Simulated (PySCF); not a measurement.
Geometry (Å), X unknown:
| atom | x | y | z |
| --- | --- | --- | --- |
| X1 | 0.02 | 0.04 | -1.31 |
| N2 | -0.01 | -0.02 | 1.18 |
| C3 | -0.04 | -0.06 | 2.33 |
| C4 | -0.07 | -0.12 | 3.78 |
| H5 | 0.75 | 0.49 | 4.19 |
| H6 | 0.05 | -1.16 | 4.12 |
| H7 | -1.03 | 0.27 | 4.15 |
| C8 | 2.20 | 0.07 | -1.46 |
| H9 | 2.51 | 0.17 | -2.52 |
| H10 | 2.64 | -0.86 | -1.07 |
| H11 | 2.62 | 0.92 | -0.91 |
| C12 | -1.09 | 1.91 | -1.48 |
| H13 | -1.15 | 2.23 | -2.53 |
| H14 | -0.60 | 2.72 | -0.91 |
| H15 | -2.12 | 1.80 | -1.10 |
| C16 | -1.04 | -1.85 | -1.55 |
| H17 | -2.04 | -1.80 | -1.10 |
| H18 | -0.48 | -2.68 | -1.10 |
| H19 | -1.17 | -2.08 | -2.62 |

Total charge 0, multiplicity 1, PBE0-D3(BJ)/def2-SVP geometry.

GIAO shieldings of the other atoms, PBE0, x2c-TZVPall-2c with free s on X and pcSseg-1 elsewhere, two-component X2C with screened spin–orbit coupling, gas phase (PySCF).

```csv
atoms,spin-free (ppm),with spin–orbit (ppm)
N2,-5.5,0.5
C3,61.3,61.8
C4,182.9,183.4
C8/C12/C16,194.9,190.8
H5/H6/H7,29.28,29.29
H9/H10/H11/H13/H14/H15/H17/H18/H19,31.62,31.56
```

The difference holds spin–orbit coupling.

Q: What is X, and roughly what is its own shielding with spin–orbit coupling?

A: X is indium (In); σ = 3390 ppm at X1. The compound is `CC#[N]->[In]([CH3])([CH3])[CH3]`, C5H12InN.

Of two timed runs behind this (inputs of 19 atoms), the shorter took 1.8 min of wall time and the longer 4.9 min, on one thread of Arm Neoverse V2. The hosts were shared with other jobs.
